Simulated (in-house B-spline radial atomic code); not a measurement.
Ionising neutral bohrium with different functionals

Computed with a B-spline radial code for spherical atoms: scalar-relativistic (spin-free X2C) Hamiltonian, Fermi nucleus of rms radius 5.97332 fm, spin-polarised at highest spin, spherical fractional occupations for the functionals, the average over the highest-spin determinants for Hartree-Fock. The ionisation energy is the difference of two self-consistent energies, [Rn] 5f14 6d5 7s2 → [Rn] 5f14 6d4 7s2, without Breit or QED terms; ε is the level of the shell that loses the electron (its least bound occupied spin orbital). There is no spin-orbit coupling in this Hamiltonian.

Hybrids are left out here: with spherical fractional occupations of an open shell their exact exchange keeps a self-interaction that integer-occupation calculations don't have.

```
           method          rung  ΔSCF (eV)  -ε(6d) (eV)
     Hartree-Fock  Hartree-Fock       8.71        10.02
         LDA VWN5           LDA       9.60         5.41
         LDA PW92           LDA       9.60         5.40
LDA exchange-only           LDA       8.67         4.59
              PBE           GGA       9.46         5.28
           PBEsol           GGA          ?            ?
             BLYP           GGA       9.14         4.95
             RPBE           GGA       9.44         5.27
             PW91           GGA       9.51         5.33
             BP86           GGA       9.55         5.37
             AM05           GGA       9.49         5.30
             OLYP           GGA       9.40         5.19
             TPSS      meta-GGA       9.49         5.31
             SCAN      meta-GGA       9.68         5.48
           r2SCAN      meta-GGA          ?            ?
            M06-L      meta-GGA       9.30         5.14
          revTPSS      meta-GGA       9.52         5.34
```

Problem. What does PBEsol give?

Solution. ΔSCF 9.50 eV, and -ε(6d) = 5.31 eV.

Problem. What does r2SCAN give?

Solution. ΔSCF 9.88 eV, and -ε(6d) = 5.69 eV.

Problem. How do they compare with the NIST value?

Solution. NIST lists 7.7 eV ± 0.5 (semi-empirical, ground level to ground level). Errors run from +0.97 to +2.18 eV. The correlated functionals all miss on the same side by more than they spread, so the cause is common to them (spin-orbit coupling, Breit-QED terms, multiplet and fine-structure energies, or a listed next ion that isn't the cheapest removal here) and closeness doesn't rank the functionals. Hartree-Fock also lacks correlation.

Time and hardware: 17 timed runs behind this took 0.47 to 2.3 s of wall time each (median 0.68 s), on one thread (processor not recorded).
